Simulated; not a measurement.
Reactions of `Cl[SiH](Cl)[GeH3]`.

Calculated with an electronic-structure code (gas phase, PBE0-D4/def2-TZVP geometries, no zero-point term in ΔE). CBS: MP2 limit from def2 TZ/QZ plus the TZ coupled-cluster correction, frozen cores. This one scheme is used for every species, atoms too. Open shells (•) are unrestricted, without spin–orbit coupling. Spin–orbit coupling would lower the free atoms: a little for Cl, Si; clearly for Ge. def2 core potentials past Kr. Bonds to Br, Cd, Ge are less sure, by a few kJ/mol each and by 10 to 20 or more in all where they break to atoms, as the def2 sets lack core-valence functions. Scalar relativity is left out up to krypton. Each species was taken in one conformer, which may not be the lowest. Close contacts that the SMILES don't draw, and that count in the energies: Br···B 2.28 Å in `BC(F)Br`.

| reaction | CCSD/CBS(def2) (kcal/mol) |
| --- | --- |
| `Cl[SiH](Cl)[GeH3]` + `N=CS` → `N=[C](S)[GeH3]` + `Cl[SiH2]Cl` | 7.6 |
| `Cl[SiH](Cl)[GeH3]` + CH₃OH → `CO[SiH](Cl)[GeH3]` + HCl | 0.6 |
| `Cl[SiH](Cl)[GeH3]` + `N#C[Si](F)(F)Cl` → `N#[C][GeH3]` + `F[Si](F)(Cl)[SiH](Cl)Cl` | 7.1 |
| `Cl[SiH](Cl)[GeH3]` + `BC(F)Br` → `F[SiH](Cl)Cl` + `B[CH]([GeH3])Br` | -50.4 |
| `Cl[SiH](Cl)[GeH3]` + CH₃OH → `CO[SiH](Cl)Cl` + GeH₄ | -24.8 |
| `Cl[SiH](Cl)[GeH3]` + `[NH2][Cd][Br]` → `N[SiH](Cl)[GeH3]` + `[Cl][Cd][Br]` | -23.5 |
| `Cl[SiH](Cl)[GeH3]` → 2 Cl• + Ge• + 4 H• + Si• | 537.3 |
| `Cl[SiH](Cl)[GeH3]` + `O[SiH2]OBF` → `FB[O][GeH3]` + `O[SiH2][SiH](Cl)Cl` | 25.7 |

Question: Give the CCSD(T)/CBS values in the same order. (An estimate is asked.)

Answer: The calculation gave: 7.3, 0.6, 7.0, -49.1, -24.5, -22.1, 545.0, 25.2 kcal/mol.

Largest T1 diagnostic: 0.014, for `N=CS`.

Wall times of runs on species here (2 to 12 atoms): PBE0-D4/def2-TZVP relaxation (21 runs), 0.65 to 73 s each on 2 to 4 threads, plus one NVIDIA H100 GPU for 2 of the runs; PBE0-D4/def2-TZVP vibrational analysis (16 runs), 1.5 s to 3.2 min each on 2 to 4 threads. They ran on various AMD EPYC, Arm Neoverse and Intel Xeon processors (where recorded). Some hosts and some GPUs were shared with other jobs. The program was a development build.
